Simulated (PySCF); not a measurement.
Ranking problems on computed properties.

Species are written as SMILES; each is one conformer at its optimised geometry, gas phase, non-relativistic unless stated. Electronic properties by PySCF.

The conformers computed, where there is a choice (atom-mapped SMILES and torsion angles):
- `[F:1][CH:2]([F:3])[CH2:4][C@H:5]1[CH2:6][SiH2:7]1`: F1–C2–C4–C5 66°, C2–C4–C5–C6 -159°
- `[F:1][CH:2]([F:3])[O:4][c:5]1[cH:6][cH:7][cH:8][cH:9][cH:10]1`: F1–C2–O4–C5 -162°, C2–O4–C5–C6 156°
- `[N:1]#[C:2][C@@H:3]1[CH2:4][C@:5]1([Cl:6])[CH:7]([Cl:8])[Cl:9]`: C4–C5–C7–Cl8 -154°
- `[CH3:1][O:2][BH:3][O:4][CH3:5]`: C1–O2–B3–O4 180°, O2–B3–O4–C5 180°
- `[CH3:1]/[N:2]=[CH:3]\[SiH2:4][C:5]([CH3:6])([CH3:7])[CH3:8]`: N2–C3–Si4–C5 179°, C3–Si4–C5–C6 180°
- `[CH3:1][C@@:2]1([CH:3]([F:4])[F:5])[CH2:6][SiH2:7]1`: C1–C2–C3–F4 58°
- `[CH3:1][C:2]#[C:3][c:4]1[cH:5][cH:6][cH:7][c:8]([OH:9])[cH:10]1`: H–O9–C8–C7 180°

The conformers of `F[C@@H]1C[SiH2][C@@H](F)C1` aren't listed.

Question: Rank by smallest rotational constant, highest first (PBE0-D3(BJ)/def2-SVP).
A. `[NH3]->[Zn](<-[NH3])([Cl])[Cl]`
B. `FC(F)C[C@H]1C[SiH2]1`
C. `COBOC`
D. `FC(F)Oc1ccccc1`
E. `N#C[C@@H]1C[C@]1(Cl)C(Cl)Cl`

Answer: C (2.094 GHz), A (1.200 GHz), B (1.000 GHz), E (0.710 GHz), D (0.656 GHz).

Q: By how much do the two ends of that ranking differ?

A: By 1.438 GHz, between `COBOC` and `FC(F)Oc1ccccc1`.

Question: Rank by vertical ionisation energy, highest first (ΔSCF CAM-B3LYP/def2-SVPD at PBE0-D3(BJ)/def2-SVP geometries).
A. `[C@]1(C[SiH2]1)(C)C(F)F`
B. `C/N=C\[SiH2]C(C)(C)C`
C. `FC(F)Oc1ccccc1`
D. `F[C@@H]1C[SiH2][C@@H](F)C1`

Answer: D (10.63 eV), A (9.28 eV), C (9.13 eV), B (8.82 eV).

Q: Give the two extremes of that set in kJ/mol.

A: `C/N=C\[SiH2]C(C)(C)C`: 851 kJ/mol; `F[C@@H]1C[SiH2][C@@H](F)C1`: 1026 kJ/mol.

Question: Rank by dipole moment, lowest first (CAM-B3LYP/def2-SVPD at PBE0-D3(BJ)/def2-SVP geometries).
A. `FC(F)C[C@H]1C[SiH2]1`
B. `O=C1CCc2ccccc21`
C. `FC(F)Oc1ccccc1`
D. `CC#Cc1cccc(O)c1`

Answer: D (1.78 D), A (2.27 D), C (2.71 D), B (3.77 D).

Q: Give the two extremes of that set in atomic units.

A: `CC#Cc1cccc(O)c1`: 0.70 au; `O=C1CCc2ccccc21`: 1.48 au.

Question: Rank by lowest singlet excitation, lowest first (TDDFT CAM-B3LYP/def2-SVPD at PBE0-D3(BJ)/def2-SVP geometries).
A. `F[C@@H]1C[SiH2][C@@H](F)C1`
B. `CC#Cc1cccc(O)c1`
C. `C([SiH2]/C=N\C)(C)(C)C`
D. `FC(F)OC1=CC=CC=C1`
E. `O=C1CCc2ccccc21`

Answer: E (3.96 eV), C (4.11 eV), B (4.84 eV), D (5.34 eV), A (7.57 eV).

Q: By how much do the two ends of that ranking differ?

A: By 3.61 eV, between `F[C@@H]1C[SiH2][C@@H](F)C1` and `O=C1CCc2ccccc21`.

Question: Rank by static isotropic polarisability, highest first (CAM-B3LYP/def2-SVPD at PBE0-D3(BJ)/def2-SVP geometries).
A. `CC#Cc1cccc(O)c1`
B. `O=C1CCC2=CC=CC=C12`
C. `FC(F)Oc1ccccc1`
D. `FC(F)C[C@H]1C[SiH2]1`
E. `C/N=C\[SiH2]C(C)(C)C`
F. `F[C@@H]1C[SiH2][C@@H](F)C1`

Answer: A (115.7 au), E (110.3 au), B (103.3 au), C (86.0 au), D (76.5 au), F (72.6 au).

Question: Rank by HOMO–LUMO gap, lowest first (CAM-B3LYP/def2-SVPD at PBE0-D3(BJ)/def2-SVP geometries).
A. `O=C1CCc2ccccc21`
B. `CC#Cc1cccc(O)c1`
C. `C/N=C\[SiH2]C(C)(C)C`
D. `FC(F)OC1=CC=CC=C1`
E. `F[C@@H]1C[SiH2][C@H](C1)F`
F. `FC(F)C[C@H]1C[SiH2]1`

Answer: B (7.72 eV), A (8.04 eV), C (8.46 eV), D (8.81 eV), F (9.29 eV), E (10.89 eV).

Wall times: PBE0-D3(BJ)/def2-SVP geometry optimisation (5 runs, 11 to 16 atoms), 22 s to 2.4 min each; TDDFT CAM-B3LYP/def2-SVPD (7 runs, 15 to 23 atoms), 2.2 to 9.2 min each. They ran on one thread of various AMD EPYC and Arm Neoverse processors (where recorded). Each time covers all that its run computed. Some hosts were shared, so the times are rough.
